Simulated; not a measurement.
Species: neutral lutetium. Configuration: [Xe] 4f14 5d1 6s2 (the NIST ground configuration).

Method: Dirac Kohn-Sham, PBE, spin-unpolarised, spherical densities, point nucleus; open shells fill j = l - 1/2 first; computed with a radial shooting solver on a logarithmic mesh with Libxc functionals.

Energy parts (hartree):
| part | energy |
|---|---|
| total | -14581.0951 |
| kinetic | 16257.5118 |
| electron-nucleus | -36265.3728 |
| Hartree | 5728.9011 |
| exchange-correlation | -302.1352 |

Orbitals (lengths in bohr, moments of r in powers of bohr; <r^-3> diverges for s and p1/2; r(max) is where P^2 peaks; r(90%) holds 90 % of the orbital's charge):
orbital  occ.  eigenvalue (hartree)  r(90%)   r(max)   <1/r>  <r^-3>
1s1/2       2             -2321.248  0.0351  0.01213   82.25       -
2s1/2       2             -394.8731   0.127  0.06948   19.89       -
2p1/2       2             -376.8487   0.112  0.05193   19.86       -
2p3/2       4             -335.7771   0.122  0.05845   16.96   14150
3s1/2       2             -89.47853   0.312   0.1959   7.294       -
3p1/2       2             -81.51510   0.304   0.1839   7.208       -
3p3/2       4             -72.75455   0.324   0.1973   6.463    3144
3d3/2       4             -59.25675   0.296   0.1552   6.352   539.7
3d5/2       6             -57.34439   0.301   0.1589   6.173   465.5
4s1/2       2             -17.80795   0.687   0.4465   3.054       -
4p1/2       2             -14.56676   0.706   0.4475   2.943       -
4p3/2       4             -12.57370   0.754   0.4762   2.684   715.2
4d3/2       4              -7.25015   0.813   0.4758   2.462   106.0
4d5/2       6              -6.88633   0.831   0.4851   2.399   89.64
5s1/2       2              -2.23315    1.69    1.044   1.142       -
5p1/2       2              -1.33907    1.94    1.135   1.005       -
5p3/2       4              -1.08661    2.12    1.224  0.9125   88.27
4f5/2       6              -0.37805    1.23   0.4660   1.844   14.29
4f7/2       8              -0.32211    1.27   0.4713   1.811   13.58
6s1/2       2              -0.16939    5.44    3.072  0.3444       -
5d3/2       1              -0.06856    4.86    1.805  0.4831   3.582
5d5/2       0              -0.05710    5.21    1.885  0.4556   2.767

The highest occupied level is 5d3/2 at -1.866 eV. Summed over all electrons, <r^2> = 73.93 bohr^2, which gives a Langevin (diamagnetic) susceptibility term of -58.6 x 10^-6 cm^3/mol.

Time and hardware: the calculation behind this needed 0.31 s (wall time) on one thread (processor not recorded).
